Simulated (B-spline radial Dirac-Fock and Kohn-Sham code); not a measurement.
**Two-hole binding energies of Md³⁺**

System: mendelevium as Md³⁺, configuration [Rn] 5f12.

Level of theory: ΔSCF Dirac-Fock with Breit, self-energy and vacuum polarisation, finite nucleus, configuration average; a B-spline atomic structure program. U is the two-hole binding energy less the two single-hole energies, the effective repulsion of the holes after relaxation. Each two-hole energy is an average over J within one jj subconfiguration.

```tsv
holes	E(a) (eV)	E(b) (eV)	E(ab) (eV)	U (eV)
1s⁻¹ 2p1/2⁻¹	145559.4	27475.8	173805.9	770.7
1s⁻¹ 3p1/2⁻¹	145559.4	7047.1	152839.0	232.5
2s⁻²	28435.1	28435.1	57252.2	382.0
2p1/2⁻¹ 2p3/2⁻¹	27475.8	21393.4	49257.6	388.4
2p3/2⁻²	21393.4	21393.4	43137.2	350.4
2p1/2⁻¹ 3d3/2⁻¹	27475.8	4929.7	32563.4	157.9
2p1/2⁻¹ 3d5/2⁻¹	27475.8	4657.0	32284.0	151.2
2p3/2⁻¹ 3s⁻¹	21393.4	7484.7	29026.2	148.2
2p3/2⁻¹ 3d5/2⁻¹	21393.4	4657.0	26194.8	144.4
3p1/2⁻²	7047.1	7047.1	14218.2	124.0
3d3/2⁻¹ 3d5/2⁻¹	4929.7	4657.0	9701.6	114.9
4d3/2⁻¹ 4d5/2⁻¹	1147.9	1077.7	2267.2	41.6
5d3/2⁻¹ 5d5/2⁻¹	197.8	182.5	401.8	21.5
5d5/2⁻²	182.5	182.5	?	?
```

Question: Give the missing two-hole energy and U.

Answer: E(ab) = 386.0 eV and U = 21.1 eV.

Values without a named source are computed, but for edge energies of neutral atoms, which are taken from tables.
